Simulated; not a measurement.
Compare A (`B1CCN1`) with its isomer B (`CN1BC1`).

Gas-phase electronic energies from the program, PBE0-D4/def2-TZVP geometries. CCSD(T)/CBS adds triple-zeta CCSD(T) − MP2 to the extrapolated MP2 energy (def2 sets, frozen cores). DFT in def2-TZVPP. B3LYP here is the variant with VWN-RPA as its local correlation; programs differ in this.

A:

Z-matrix (Å, degrees):
```
C
C 1 1.550
B 1 1.595 2 83.8
H 1 1.091 2 114.3 3 -117.1
H 1 1.091 2 114.3 3 117.1
N 2 1.460 1 90.5 3 -0.0
H 2 1.095 1 114.8 3 -116.4
H 2 1.095 1 114.8 3 116.4
H 3 1.195 1 138.8 2 180.0
H 6 1.006 2 126.8 1 -180.0
```

B:

Z-matrix (Å, degrees):
```
C
N 1 1.421
H 1 1.095 2 110.8
H 1 1.095 2 110.8 3 119.7
H 1 1.092 2 109.9 3 -120.2
B 2 1.340 1 158.4 3 119.9
C 2 1.465 1 134.1 3 -59.8
H 6 1.184 2 144.8 1 0.2
H 7 1.092 2 116.4 1 -69.0
H 7 1.092 2 116.4 1 68.8
```

Question: Which isomer does CCSD(T)/CBS put lower? Give the gap. (An estimate is asked.)

Answer: the program gave: A, by 109.8 kJ/mol.

Question: Give E(B) − E(A) in kJ/mol with CCSD/def2-TZVPP, r2SCAN-D4, LDA (SPW92), MP2/def2-TZVPP, B3LYP, BLYP-D4, ωB97M-V. (Best estimate.)

Answer: Computed: CCSD/def2-TZVPP 110.9, r2SCAN-D4 101.8, LDA (SPW92) 106.5, MP2/def2-TZVPP 108.7, B3LYP 97.4, BLYP-D4 93.1, ωB97M-V 107.3. None reverses the order clearly.

Question: Does the order hold for the free energy at 298.15 K (harmonic terms from PBE0-D4)? (An estimate is asked.)

Answer: The calculation gave: Yes: G(B) − G(A) = +102.7 kJ/mol.

Largest T1 diagnostic: 0.013.

From PBE to PBE0 (25 % exact exchange), in def2-TZVPP and without D4, E(B) − E(A) moves by +7.0 kJ/mol. At CCSD(T), def2-SVP lies −6.6 kJ/mol from the extrapolated value and def2-TZVPP +0.3 kJ/mol.

Wall-clock times of runs on species here (10 atoms): BLYP-D4/def2-TZVPP single point (2 runs), 1.9 to 2.1 s each; CCSD(T)/def2-SVP single point (2 runs), 2.4 to 3.3 s each; r2SCAN-D4/def2-TZVPP single point (2 runs), 3.3 to 4 s each; wB97M-V/def2-TZVPP single point (2 runs), 7 to 11 s each; PBE0-D4/def2-TZVP relaxation (2 runs), 12 s each; PBE0-D4/def2-TZVP vibrational analysis (2 runs), 79 s to 1.7 min each. They ran on 2 threads of AMD EPYC 9B14 or Arm Neoverse V2. The hosts were shared, and the program was a development build.
